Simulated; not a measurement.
Species: Cn2+. Configuration: [Rn] 5f13 6d10 7s1 (not the ground configuration).

All-electron calculation, scalar-relativistic Kohn-Sham, r2SCAN, spin-polarised, spherical densities, finite nucleus; open shells are filled with parallel spins first (spin-orbit coupling, left out, can overturn this in heavy ions); meta-GGA in the generalised Kohn-Sham scheme; Fermi nuclear charge, rms radius 6.07 fm (estimated from 0.836 A^(1/3) + 0.57 fm). Program: a radial shooting solver on a logarithmic mesh with Libxc functionals.

Energy parts (eV):
part                       energy
total                 -1276521.70
kinetic                1689380.46
electron-nucleus      -3399103.38
Hartree                 451725.09
exchange-correlation    -18523.87

Orbitals (lengths in bohr, moments of r in powers of bohr):
orbital  occ.  eigenvalue (eV)   <1/r>
1s up       1        -192368.5   187.1
1s down     1        -192368.5   187.1
2s up       1        -39225.68   44.20
2s down     1        -39225.67   44.20
2p up       3        -29477.32   31.38
2p down     3        -29477.30   31.38
3s up       1        -10550.05   15.75
3s down     1        -10549.65   15.75
3p up       3        -7944.172   12.29
3p down     3        -7943.712   12.29
3d up       5        -6357.070   11.04
3d down     5        -6356.706   11.04
4s up       1        -3039.427   6.873
4s down     1        -3039.210   6.873
4p up       3        -2194.781   5.592
4p down     3        -2194.657   5.592
4d up       5        -1588.424   4.995
4d down     5        -1588.256   4.995
4f up       7        -1026.459   4.629
4f down     7        -1026.105   4.629
5s up       1        -807.5807   3.237
5s down     1        -806.6460   3.240
5p up       3        -528.4471   2.655
5p down     3        -527.2161   2.656
5d up       5        -306.8672   2.275
5d down     5        -305.5265   2.276
6s up       1        -164.2561   1.489
6s down     1        -163.4326   1.485
5f up       7        -102.9303   1.850
5f down     6        -101.6732   1.848
6p up       3         -87.5029   1.145
6p down     3         -87.0318   1.144
6d up       5         -30.5795  0.8048
6d down     5         -29.8583  0.8116
7s up       1         -28.9599  0.5871
7s down     0         -27.4280  0.5866

The highest occupied level is 7s up at -28.960 eV. Spin moment in Bohr magnetons: 2.

Run time: the run behind this took 0.36 s of wall time on one thread (processor not recorded).
